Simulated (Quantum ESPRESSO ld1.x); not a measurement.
Results of a calculation; reference values are marked as such.
Pa, 91 electrons, occupied as [Rn] 5f2 6d2 7s1 (not the ground configuration). Code: ld1.x of Quantum ESPRESSO 7.5. Model: scalar-relativistic Kohn-Sham, LDA (Slater exchange, Perdew-Wang correlation), spin-polarised, spherical densities, point nucleus; open shells are filled with parallel spins first.

Radial electron density D(r) = 4 pi r^2 rho(r):

r (bohr)  D(r) (e/bohr)  spin D(r)
0.001704          40.86   0.000717
0.002365          58.97   0.000994
0.003257          80.57    0.00127
0.004486          103.5    0.00146
0.006227          122.9    0.00136
0.008575          131.0   0.000802
0.01181           125.4  -0.000211
0.01639           115.6   -0.00109
0.02258           123.4  -0.000509
0.03109           155.8    0.00246
0.04316           178.2    0.00752
0.05944           156.3     0.0158
0.08185           142.6     0.0348
0.1136            169.8     0.0761
0.1565            141.5      0.171
0.2155            103.6      0.326
0.2991            122.2      0.276
0.4119            80.58     0.0199
0.5719            41.49      0.265
0.7875            32.92       1.01
1.085             17.36       1.44
1.506             9.791       1.33
2.073             5.381       1.19
2.855             2.113       1.12
3.964            0.8534      0.767
5.458            0.2997      0.297
7.517           0.05368     0.0537
10.43          0.003559    0.00356

D(r) has 4 maxima, at r = 0.00878, 0.0428, 0.120, 0.297 bohr, and minima at 0.0176, 0.0762, 0.212 bohr, inside which lie 1.85, 10.88, 30.07 electrons.

Cost: the calculation behind this took 1.2 s of wall time on one thread (processor not recorded).
